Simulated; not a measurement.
Se2+, configuration [Ar] 3d10 4s2 4p2. Method: scalar-relativistic Kohn-Sham, r2SCAN, spin-polarised, spherical densities, finite nucleus; open shells are filled with parallel spins first; meta-GGA in the generalised Kohn-Sham scheme; Fermi nuclear charge, rms radius 4.14 fm; computed with a radial shooting solver on a logarithmic mesh with Libxc functionals.

Normalised radial functions P(r) = r R(r), r in bohr:

r         3d down  4p down
0.005578   0.0001   0.0043
0.007321   0.0002   0.0070
0.009533   0.0005   0.0113
0.01241    0.0011   0.0179
0.01616    0.0022   0.0282
0.02122    0.0047   0.0440
0.02763    0.0097   0.0662
0.03597    0.0194   0.0963
0.04722    0.0388   0.1353
0.06148    0.0738   0.1771
0.08006    0.1350   0.2128
0.1042     0.2354   0.2252
0.1368     0.3926   0.1896
0.1782     0.6006   0.0892
0.232      0.8443  -0.0718
0.3021     1.0776  -0.2499
0.3965     1.2340  -0.3640
0.5163     1.2363  -0.3215
0.6723     1.0768  -0.1013
0.8755     0.8061   0.2353
1.149      0.5002   0.5788
1.496      0.2569   0.7786
1.948      0.1035   0.7626
2.557      0.0298   0.5536
3.33       0.0060   0.2946
4.336      0.0008   0.1058
5.646      0.0000   0.0249

3d down: eigenvalue -76.715 eV, 0 radial nodes, <r> = 0.626 bohr, 90 % of the charge inside 1.04 bohr. 4p down (empty): eigenvalue -23.614 eV, 2 radial nodes at r = 0.208, 0.732 bohr, <r> = 1.95 bohr, 90 % of the charge inside 2.90 bohr.

Cost: the run behind this took 0.23 s of wall time on one thread (processor not recorded).
